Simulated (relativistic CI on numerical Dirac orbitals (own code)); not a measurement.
## Fr37+: q coefficients and field-shift factors

Computed by Dirac-Coulomb-Breit CI, KLI orbitals optimised for each configuration, derivatives by finite differences, unscaled Slater integrals, QED left out (own radial code, finite nucleus).

CI space (outside the closed core [Ar] 3d10 4p6 4d10): 4s2 4f4, 4s2 4f3 5s, 4s2 4f3 5p, 4s2 4f2 5s2, 4s2 4f2 5s 5p, 4s 4f3 5s2, 4f4 5s2. Levels of other configurations are missing.

With x = (α/α₀)² − 1 an excitation energy changes as ω = ω₀ + qx; K = 2q/ω₀ is the relative enhancement. Terms are leading LS components, so labels can repeat. The field-shift factor is F = δν/δ⟨r²⟩ for the transition from the lowest level.

Lowest level 4s2 4f4 5I_4.

| Level | ω₀ (cm⁻¹) | q (cm⁻¹) | K | F (GHz/fm²) |
| --- | --- | --- | --- | --- |
| 4s2 4f4 3F_2 | 48040.0 | -9087 | -0.378 | 0.195 |
| 4s2 4f4 5I_5 | 54552.8 | 68040 | 2.49 | 5.13 |
| 4s2 4f4 5I_6 | 84565.9 | 80920 | 1.91 | 6.45 |
| 4s2 4f4 3G_4 | 87142.2 | 53830 | 1.24 | 4.77 |
| 4s2 4f4 5F_1 | 92376.9 | 63560 | 1.38 | 5.42 |
| 4s2 4f4 3K_7 | 97298.8 | 71500 | 1.47 | 6.11 |
| 4s2 4f4 5F_3 | 104122.3 | 63370 | 1.22 | 5.63 |
| 4s2 4f4 3K_8 | 105054.6 | 64160 | 1.22 | 5.81 |
| 4s2 4f4 5G_2 | 108100.9 | 62180 | 1.15 | 5.62 |
| 4s2 4f4 5G_3 | 112883.1 | 63590 | 1.13 | 5.78 |
| 4s2 4f4 5S_2 | 117894.8 | 71650 | 1.22 | 6.37 |
| 4s2 4f4 3P_0 | 132208.6 | 1860 | 0.0281 | 2.28 |
| 4s2 4f4 3G_5 | 132494.0 | 74740 | 1.13 | 6.83 |

At this charge energies of transitions that change n are usually good to better than 1 %, and those within a shell (Δn = 0) to a few per cent. Terms inside the open d or f shell come out 10 to 20 % too wide with unscaled integrals.
